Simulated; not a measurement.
`C=N[SiH](C)[SiH3]` and `C=N[SiH]([SiH3])Cl` differ in one atom or group.

PBE0-D4/def2-TZVP geometries, multiplicity 1. Each molecule was computed in one conformer, which needn't be the lowest.

```tsv
property	`C=N[SiH](C)[SiH3]`
HOMO–LUMO gap (PBE/def2-TZVPP) / eV	3.63
LUMO energy (PBE0/def2-TZVPP) / eV	-0.95
LUMO energy (PBE/def2-TZVPP) / eV	-2.03
size of the dipole moment (PBE/def2-TZVPP) / D	2.00
LUMO energy (B3LYP/def2-TZVPP) / eV	-1.20
HOMO–LUMO gap (PBE0/def2-TZVPP) / eV	6.11
```

**Question.** What does the change do to each property? (Estimate.)

**Answer.** Computed: 
```
                                      property  `C=N[SiH]([SiH3])Cl`  shift
           HOMO–LUMO gap (PBE/def2-TZVPP) / eV                  3.77   0.14
            LUMO energy (PBE0/def2-TZVPP) / eV                 -1.31  -0.36
             LUMO energy (PBE/def2-TZVPP) / eV                 -2.39  -0.36
size of the dipole moment (PBE/def2-TZVPP) / D                  1.02  -0.98
           LUMO energy (B3LYP/def2-TZVPP) / eV                 -1.54  -0.34
          HOMO–LUMO gap (PBE0/def2-TZVPP) / eV                  6.24   0.13
```

With PBE0 the HOMO falls by 0.49 eV and the LUMO falls by 0.36 eV, so the gap widens by about 0.13 eV. PBE moves the HOMO by -0.50 eV and ωB97M-V by -0.45 eV. Dipoles are sizes alone; their direction can turn.

B3LYP here is the variant with VWN-RPA as its local correlation; programs differ in this.

Positive LUMOs are unbound, so they and the gaps depend on the basis.

Wall times of runs on species here (11 to 14 atoms): PBE0-D4/def2-TZVPP single point (2 runs), 3.9 to 7 s each; wB97M-V/def2-TZVPP single point (2 runs), 14 to 26 s each; PBE0-D4/def2-TZVP relaxation (2 runs), 38 to 65 s each. They ran on 4 threads of Arm Neoverse N1 or Arm Neoverse V1. The hosts were shared, and the program was a development build.
